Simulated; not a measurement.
Neutral radium, configuration [Rn] 6d1 7p1 (not the ground configuration). Method: scalar-relativistic Kohn-Sham, BLYP, spin-unpolarised, spherical densities, point nucleus; computed with a radial shooting solver on a logarithmic mesh with Libxc functionals.

Unscreened Slater integrals over Kohn-Sham orbitals (cm^-1).

F0(7p,7p): 28750
F2(7p,7p): 15455
F0(7p,6d): 33929
F2(7p,6d): 13709
G1(7p,6d): 11865
G3(7p,6d): 7919.7
F0(7p,6p): 36850
F2(7p,6p): 7215.2
G0(7p,6p): 1211.0
G2(7p,6p): 1637.0
F0(7p,6s): 37362
G1(7p,6s): 2162.0
F0(6d,6d): 48215
F2(6d,6d): 24015
F4(6d,6d): 15455
F0(6d,6p): 60636
F2(6d,6p): 24348
G1(6d,6p): 23661
G3(6d,6p): 14643
F0(6d,6s): 62580
G2(6d,6s): 10012
F0(6p,6p): 94205
F2(6p,6p): 51232
F0(6p,6s): 103630
G1(6p,6s): 64159
F0(6s,6s): 117940

Derived for the open shells (J is the average intra-shell exchange parameter used in DFT+U). 6d: Racah B = F2/49 - 5 F4/441 = 314.9 cm^-1, C = 35 F4/441 = 1227 cm^-1, C/B = 3.90, F4/F2 = 0.644, J = (F2 + F4)/14 = 2819 cm^-1. 7p: J = F2/5 = 3091 cm^-1.

Timing: the calculation behind this needed 0.18 s of wall time on one thread (processor not recorded).
